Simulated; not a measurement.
Reaction (formal exchange of groups at a C–C bond): `[SiH3]/C=C/C[SiH3]` + `O[SiH2]F` → `O[SiH](F)C[SiH3]` + `C=C[SiH3]`

Calculated with an electronic-structure code (gas phase, PBE0-D4/def2-TZVP geometries, no zero-point term in ΔE). CCSD(T)/CBS adds triple-zeta CCSD(T) − MP2 to the extrapolated MP2 energy (def2 sets, frozen cores). Functionals use def2-TZVPP. B3LYP here is the variant with VWN-RPA as its local correlation; programs differ in this. Each species was taken in one conformer, which may not be the lowest.

```
             level  ΔE (kcal/mol)  difference from CCSD(T)/CBS
            PBE-D4           -9.7                          1.0
         r2SCAN-D4          -10.7                          0.0
           PBE0-D4          -10.1                          0.6
          B3LYP-D4           -9.9                          0.8
           ωB97X-V          -10.5                          0.2
           ωB97M-V          -11.2                         -0.5
            B2PLYP           -9.9                          0.8
               PBE           -9.7                          1.0
            r2SCAN          -10.8                         -0.1
              PBE0          -10.1                          0.6
             B3LYP           -9.9                          0.8
     HF/def2-TZVPP          -10.1                          0.6
    MP2/def2-TZVPP           -9.7                          1.0
SCS-MP2/def2-TZVPP           -9.5                          1.2
   CCSD/def2-TZVPP          -10.5                          0.2
CCSD(T)/def2-TZVPP          -10.4                          0.3
     HF/def2-QZVPP          -10.0                          0.7
    MP2/def2-QZVPP           -9.8                          0.9
SCS-MP2/def2-QZVPP           -9.6                          1.1
      HF/CBS(def2)          -10.0                          0.7
     MP2/CBS(def2)          -10.0                          0.7
    CCSD/CBS(def2)          -10.8                         -0.1
       CCSD(T)/CBS          -10.7                            0
```

Largest T1 diagnostic among the species: 0.012.

CCSD(T)/CBS has its own doubt, a few kJ/mol and more with outer-core shells, so smaller differences from it don't rank the levels.

Wall times of runs on species here (6 to 15 atoms): PBE-D4/def2-TZVPP single point (4 runs), 1.5 to 4.1 s each on 2 to 4 threads; B97M-V/def2-TZVPP single point (2 runs), 4.7 to 4.8 s each on 2 threads; B3LYP-D4/def2-TZVPP single point (4 runs), 2.2 to 9 s each on 2 to 4 threads; wB97M-V/def2-TZVPP single point (4 runs), 6 to 21 s each on 2 to 4 threads; MP2/def2-QZVPP single point (4 runs), 7.5 to 50 s each on 2 to 4 threads; CCSD(T)/def2-TZVPP single point (4 runs), 16 s to 20 min each on 2 to 4 threads. The processor was Arm Neoverse V1 (where recorded). Some hosts were shared, so the times are rough. The program was a development build.
